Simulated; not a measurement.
Reaction (redistribution): `C[SiH](F)PN` + `C[CH2][Zn][F]` → `N[PH][Zn][F]` + `CC[SiH](C)F`

Calculated with an electronic-structure code (gas phase, PBE0-D4/def2-TZVP geometries, no zero-point term in ΔE). CCSD(T)/CBS adds triple-zeta CCSD(T) − MP2 to the extrapolated MP2 energy (def2 sets, frozen cores). DFT in def2-TZVPP. Scalar relativity is left out up to krypton. Each species was taken in one conformer, which may not be the lowest.

| species | r2SCAN-D4 energy (Eh) |
| --- | --- |
| `C[SiH](F)PN` | -827.80568 |
| `C[CH2][Zn][F]` | -1958.46255 |
| `N[PH][Zn][F]` | -2277.16453 |
| `CC[SiH](C)F` | -509.11915 |

Q: Work out ΔE.

A: ΔE = (-2277.16453) + (-509.11915) − (-827.80568) − (-1958.46255) = -0.01545 Eh = -40.6 kJ/mol. CCSD(T)/CBS gives -40.0 kJ/mol.

Largest T1 diagnostic among the species: 0.016.

In def2-TZVPP, CCSD(T) changes the Hartree–Fock value by +15.1 kJ/mol (the triples alone add +1.9 kJ/mol) and MP2 changes it by +17.2 kJ/mol.

Wall-clock times of runs on species here: PBE0-D4/def2-TZVP vibrational analysis (3 runs), 81 s to 2.5 min each. They ran on 2 to 4 threads of AMD EPYC 9R45 or Arm Neoverse V1. Shared hosts; development build.
